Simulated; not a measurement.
The same redistribution along the group Mg, Zn, Cd.

Program: an electronic-structure code. Geometries: PBE0-D4/def2-TZVP. ΔE: electronic, gas phase. CCSD(T)/CBS adds triple-zeta CCSD(T) − MP2 to the extrapolated MP2 energy (def2 sets, frozen cores). Elements past krypton have def2 core potentials. For Br, Cd, Mg outer-core shells are correlated without core-valence functions, which leaves a few kJ/mol of doubt a bond. Scalar relativity is left out up to krypton. One conformer a species, not always the lowest.

Q: Order these by ΔE at CCSD(T)/CBS, lowest first. (Estimate.)
A. `[SiH3][O][Mg][Cl]` + `COB(F)Br` → `[Cl][Mg][Br]` + `COB(F)O[SiH3]`
B. `[SiH3][O][Zn][Cl]` + `COB(F)Br` → `[Cl][Zn][Br]` + `COB(F)O[SiH3]`
C. `[SiH3][O][Cd][Cl]` + `COB(F)Br` → `[Cl][Cd][Br]` + `COB(F)O[SiH3]`

A: C (-1.82 eV), B (-1.51 eV), A (-1.09 eV).

Largest T1 diagnostic: 0.015, for `[SiH3][O][Zn][Cl]`.

Wall times of runs on species here: PBE0-D4/def2-TZVP vibrational analysis (8 runs), 22 s to 3.4 min each. They ran on 2 to 4 threads of Arm Neoverse V1 or Arm Neoverse V2 (where recorded). Some shared hosts; development build.
